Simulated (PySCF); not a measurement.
Several orderings of computed values.

All species are isolated and taken at one optimised geometry, non-relativistic unless stated; the electronic structure was computed with PySCF and density fitting.

The conformers computed, where there is a choice (atom-mapped SMILES and torsion angles):
- `[O:1]=[C:2]([C@@H:3]1[O:4][CH2:5][C@H:6]1[F:7])[C:8]([F:9])([F:10])[F:11]`: O1–C2–C3–O4 -165°, O1–C2–C8–F9 -126°
- `[O:1]=[C:2]1[CH2:3][O:4][C@@H:5]1[C@H:6]([F:7])[C:8]([F:9])([F:10])[F:11]`: O4–C5–C6–F7 -69°, C5–C6–C8–F9 -177°
- `[CH2:1]=[C:2]([O:3][CH:4]([F:5])[F:6])[C:7](=[O:8])[CH:9]([F:10])[F:11]`: C1–C2–O3–C4 -16°, C2–O3–C4–F5 -168°, C1–C2–C7–O8 -12°, C2–C7–C9–F10 -175°
- `[F:1][C@@H:2]([SiH3:3])[CH2:4][CH2:5][SiH2:6][S:7][SiH3:8]`: F1–C2–C4–C5 63°, C2–C4–C5–Si6 180°, C4–C5–Si6–S7 -60°, C5–Si6–S7–Si8 -175°
- `[CH3:1][O:2][C@@H:3]1[CH2:4][C@:5]1([Cl:6])[CH2:7][O:8][SiH3:9]`: C1–O2–C3–C4 -83°, C4–C5–C7–O8 64°, C5–C7–O8–Si9 56°
- `[CH3:1][O:2][C:3](=[O:4])[CH2:5][C@:6]([CH3:7])([SiH3:8])[Cl:9]`: C1–O2–C3–O4 1°, O2–C3–C5–C6 141°, C3–C5–C6–C7 175°
- `[F:1][C:2]1=[C:3]([SiH2:4][SiH3:5])[O:6][CH:7][CH-:8]1`: C2–C3–Si4–Si5 76°
- `[CH3:1][S:2][Si@H:3]([NH:4])[CH:5]1[CH:6]=[CH:7]1`: C1–S2–Si3–N4 -59°, S2–Si3–C5–C6 40°, H–N4–Si3–S2 142°
- `[CH3:1][C@H:2]([Cl:3])/[C:4](=[CH:5]\[O:6][SiH3:7])[CH2:8][OH:9]`: C1–C2–C4–C5 -127°, C4–C5–O6–Si7 -179°, C2–C4–C8–O9 161°, H–O9–C8–C4 -63°
- `[F:1][C@H:2]1[CH:3]=[C:4]([O:5][C:6]([F:7])([F:8])[F:9])[CH2:10][O:11]1`: C3–C4–O5–C6 2°, C4–O5–C6–F7 180°
- `[CH2:1][C@@H:2]([Cl:3])[CH2:4][Cl:5]`: C1–C2–C4–Cl5 70°
- `[F:1][SiH:2][Si@@H:3]1[CH2:4][SiH2:5][N:6]1[SiH3:7]`: F1–Si2–Si3–C4 -112°

Question: Rank by HOMO–LUMO gap, highest first (PBE0/pcSseg-1 at GFN2-xTB geometries).
A. `F[C@@H]([SiH3])CC[SiH2]S[SiH3]`
B. `C=C(OC(F)F)C(=O)C(F)F`
C. `C(F)(F)(C(=O)[C@H]1[C@H](F)CO1)F`
D. `COC(=O)C[C@](C)([SiH3])Cl`
E. `[C@@H]1([C@](CO[SiH3])(Cl)C1)OC`
F. `O=C1CO[C@@H]1[C@H](F)C(F)(F)F`

Answer: E (8.14 eV), D (7.71 eV), A (7.22 eV), F (6.72 eV), C (6.01 eV), B (5.80 eV).

Question: Rank by smallest rotational constant, highest first (GFN2-xTB).
A. `CO[C@@H]1C[C@]1(Cl)CO[SiH3]`
B. `FC1=C([SiH2][SiH3])O[CH][CH-]1` [radical]
C. `F[C@@H]([SiH3])CC[SiH2]S[SiH3]`
D. `CC1=COC(=O)[CH]1` [radical]
E. `CS[Si@H]([NH])C1C=C1` [radical]
F. `O=C1CO[C@@H]1[C@H](F)C(F)(F)F`

Answer: D (1.657 GHz), E (1.079 GHz), F (0.730 GHz), B (0.671 GHz), A (0.574 GHz), C (0.288 GHz).

Question: Rank by HOMO energy, highest first (PBE0/pcSseg-1 at GFN2-xTB geometries).
A. `F[C@@H]([SiH3])CC[SiH2]S[SiH3]`
B. `C[C@H](Cl)/C(=C\O[SiH3])CO`
C. `[SiH3][C@](CC(=O)OC)(C)Cl`
D. `O=C1CO[C@@H]1[C@H](F)C(F)(F)F`
E. `O=C(C(F)F)C(=C)OC(F)F`

Answer: B (-6.77 eV), A (-7.28 eV), C (-7.85 eV), D (-8.17 eV), E (-8.44 eV).

Q: By how much do the two ends of that ranking differ?

A: By 1.67 eV, between `C[C@H](Cl)/C(=C\O[SiH3])CO` and `C=C(OC(F)F)C(=O)C(F)F`.

Question: Rank by dipole moment, highest first (PBE0/pcSseg-1 at GFN2-xTB geometries).
A. `O=C1CO[C@@H]1[C@H](F)C(F)(F)F`
B. `F[C@H]1C=C(OC(F)(F)F)CO1`
C. `COC(=O)C[C@](C)([SiH3])Cl`
D. `F[C@@H]([SiH3])CC[SiH2]S[SiH3]`

Answer: C (3.07 D), A (2.62 D), B (1.37 D), D (1.07 D).

Q: By how much do the two ends of that ranking differ?

A: By 2.00 D, between `COC(=O)C[C@](C)([SiH3])Cl` and `F[C@@H]([SiH3])CC[SiH2]S[SiH3]`.

Question: Rank by isotropic g value, lowest first (unrestricted B3LYP/pcH-1, mean-field spin–orbit at GFN2-xTB geometries).
A. `CS[Si@H]([NH])C1C=C1` [radical]
B. `FC1=C([SiH2][SiH3])O[CH][CH-]1` [radical]
C. `F[SiH][Si@@H]1C[SiH2]N1[SiH3]` [radical]
D. `[CH2][C@@H](Cl)CCl` [radical]
E. `O1C=C(C)[CH]C1=O` [radical]

Answer: C (2.00312), D (2.00322), E (2.00369), B (2.00394), A (2.00854).

Time and hardware: 13 timed runs behind this (inputs of 10 to 21 atoms) took 26 s to 2.8 min of wall time each (median 70 s), on one thread of various Arm Neoverse processors. The hosts were shared with other jobs.
